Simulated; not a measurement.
All-electron atom: Ca2+ in [Ne] 3s2 3p5.75 3d0.25 (fractional occupations, a model configuration).

All-electron calculation, non-relativistic Kohn-Sham, revTPSS, spin-unpolarised, spherical densities, point nucleus; meta-GGA in the generalised Kohn-Sham scheme. Program: a radial shooting solver on a logarithmic mesh with Libxc functionals.

Energy parts (eV):
total: -18407.194
kinetic: 18388.875
electron-nucleus: -43291.074
Hartree: 7459.499
exchange-correlation: -964.494

Orbitals (lengths in bohr, moments of r in powers of bohr; <r^-3> diverges for s and p1/2; r(90%) holds 90 % of the orbital's charge):
orbital  occ.  eigenvalue (eV)  <r^-3>     <r^2>  r(90%)
1s          2        -3956.777       -  0.008019   0.138
2s          2        -429.5710       -    0.1584   0.569
2p          6        -351.3356   182.3    0.1336   0.542
3s          2         -63.0462       -     1.538    1.73
3p       5.75         -43.7353   19.29     1.850    1.93
3d       0.25         -16.0157   1.212     3.751    2.92
4s          0         -14.3059       -     12.25    4.78
4p          0         -10.6671   2.159     16.92    5.64

The highest occupied level is 3d at -16.016 eV. The electron density at the nucleus is 5326 e/bohr^3.

Time and hardware: the calculation behind this took 0.09 s of wall time on one thread (processor not recorded).
